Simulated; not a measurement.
Molecular dynamics of FH3O3Ti

The input (input.yaml):

```yaml
crystal:
  periodic: [false, false, false]
  atoms:
    - { symbol: Ti, position_ang: [-0.22951, -0.263313, -0.034773] }
    - { symbol: O, position_ang: [-0.15387, -0.350735, 1.72079] }
    - { symbol: H, position_ang: [-0.496092, -0.044203, 2.54371] }
    - { symbol: O, position_ang: [1.392814, -0.18145, -0.710821] }
    - { symbol: H, position_ang: [2.317715, -0.283522, -0.561003] }
    - { symbol: O, position_ang: [-1.170821, 1.13616, -0.535389] }
    - { symbol: H, position_ang: [-1.245356, 1.875203, -1.115474] }
    - { symbol: F, position_ang: [-1.015182, -1.712239, -0.635839] }
basis:
  gaussian: { orbitals: def2-SVP }
hamiltonian:
  xc: hf
md:
  timestep: 2.0
  n_steps: 40
  ensemble: nvt_langevin
  temperature: 700.0
  initial_velocities: maxwell_boltzmann
  seed: 691076
  friction: 0.02
```

Run as:

```bash
$ dft run input.yaml --threads 1 --pin off --max-ram 2048MiB --backend cpu --events-out ev --progress --plain --runs-dir out
```

It starts from a relaxed structure.

Output, in part (one step line in 2, the closing report, with atoms numbered from 0):

```
md step     0: t =     0.00 fs  T =   612.5 K  F+E_penalty+E_count = -31946.72930885 eV  E_kin = 0.633374 eV  (39 SCF iters)
md step     2: t =     4.00 fs  T =   419.0 K  F+E_penalty+E_count = -31946.66746180 eV  E_kin = 0.433230 eV  (40 SCF iters)
md step     4: t =     8.00 fs  T =   334.7 K  F+E_penalty+E_count = -31946.49944875 eV  E_kin = 0.346132 eV  (39 SCF iters)
md step     6: t =    12.00 fs  T =   490.1 K  F+E_penalty+E_count = -31946.37097441 eV  E_kin = 0.506831 eV  (40 SCF iters)
md step     8: t =    16.00 fs  T =   370.0 K  F+E_penalty+E_count = -31946.36844981 eV  E_kin = 0.382580 eV  (40 SCF iters)
md step    10: t =    20.00 fs  T =   508.6 K  F+E_penalty+E_count = -31946.38361045 eV  E_kin = 0.525973 eV  (40 SCF iters)
md step    12: t =    24.00 fs  T =   522.6 K  F+E_penalty+E_count = -31946.40147811 eV  E_kin = 0.540363 eV  (40 SCF iters)
md step    14: t =    28.00 fs  T =   639.3 K  F+E_penalty+E_count = -31946.34029119 eV  E_kin = 0.661040 eV  (40 SCF iters)
md step    16: t =    32.00 fs  T =   668.9 K  F+E_penalty+E_count = -31946.27804906 eV  E_kin = 0.691744 eV  (42 SCF iters)
md step    18: t =    36.00 fs  T =   556.9 K  F+E_penalty+E_count = -31946.07090846 eV  E_kin = 0.575845 eV  (41 SCF iters)
md step    20: t =    40.00 fs  T =   493.0 K  F+E_penalty+E_count = -31945.99722462 eV  E_kin = 0.509764 eV  (42 SCF iters)
md step    22: t =    44.00 fs  T =   556.5 K  F+E_penalty+E_count = -31946.16537784 eV  E_kin = 0.575482 eV  (41 SCF iters)
md step    24: t =    48.00 fs  T =   628.2 K  F+E_penalty+E_count = -31946.30869397 eV  E_kin = 0.649577 eV  (40 SCF iters)
md step    26: t =    52.00 fs  T =   764.8 K  F+E_penalty+E_count = -31946.28283131 eV  E_kin = 0.790915 eV  (40 SCF iters)
md step    28: t =    56.00 fs  T =   410.3 K  F+E_penalty+E_count = -31946.01223636 eV  E_kin = 0.424249 eV  (39 SCF iters)
md step    30: t =    60.00 fs  T =   286.5 K  F+E_penalty+E_count = -31945.83928541 eV  E_kin = 0.296306 eV  (40 SCF iters)
md step    32: t =    64.00 fs  T =   626.3 K  F+E_penalty+E_count = -31946.26162776 eV  E_kin = 0.647633 eV  (40 SCF iters)
md step    34: t =    68.00 fs  T =   603.5 K  F+E_penalty+E_count = -31946.33047544 eV  E_kin = 0.624072 eV  (39 SCF iters)
md step    36: t =    72.00 fs  T =   576.4 K  F+E_penalty+E_count = -31946.44721304 eV  E_kin = 0.596079 eV  (41 SCF iters)
md step    38: t =    76.00 fs  T =   365.0 K  F+E_penalty+E_count = -31946.41499167 eV  E_kin = 0.377449 eV  (41 SCF iters)
md step    40: t =    80.00 fs  T =   399.8 K  F+E_penalty+E_count = -31946.29720973 eV  E_kin = 0.413392 eV  (67 SCF iters)
Total energy: -31946.29720973 eV, -1174.0047684795 hartree
Atom 0 at    -0.136516    -0.261919    -0.065259 Å, force    -1.831145     1.130149    -0.057521 eV/Å
Atom 1 at    -0.221536    -0.505226     1.691088 Å, force     0.103407     0.768951    -2.325253 eV/Å
Atom 2 at    -0.200152    -0.893424     2.527078 Å, force     0.056716    -0.562198     1.226787 eV/Å
Atom 3 at     1.486416     0.188638    -0.597709 Å, force     0.342260    -0.481395    -0.876581 eV/Å
Atom 4 at     2.065941     0.218698    -1.369027 Å, force    -0.726838     0.020436     1.006033 eV/Å
Atom 5 at    -1.241782     1.120035    -0.623001 Å, force     6.539019    -3.168205     0.847473 eV/Å
Atom 6 at    -2.086031     1.350518    -0.657726 Å, force    -5.125817     1.314909    -0.120659 eV/Å
Atom 7 at    -0.772624    -1.763723    -0.786312 Å, force     0.642398     0.977353     0.299720 eV/Å
Dipole moment:     0.132565     0.014323     0.133586 e Å
```

All steps were run. The mean temperature of the second half is 24 % below the set value. A step of 2 fs is long for free X–H stretches (periods near 10 fs) and can bias their spread and the temperature. A run of 0.08 ps of so small a system gives no equilibrium averages.

The same pairs are bonded in the first frame and the last. Pairs count as bonded within 1.25 times the sum of covalent radii (0.12 Å more for H–H).

Last frame:

```xyz
8
Properties=species:S:1:pos:R:3
Ti -0.137 -0.262 -0.065
O -0.222 -0.505 1.691
H -0.200 -0.893 2.527
O 1.486 0.189 -0.598
H 2.066 0.219 -1.369
O -1.242 1.120 -0.623
H -2.086 1.351 -0.658
F -0.773 -1.764 -0.786
```

The run took 90 s on 1 thread of Arm Neoverse V2, on a shared host, peak memory 0.21 GiB.
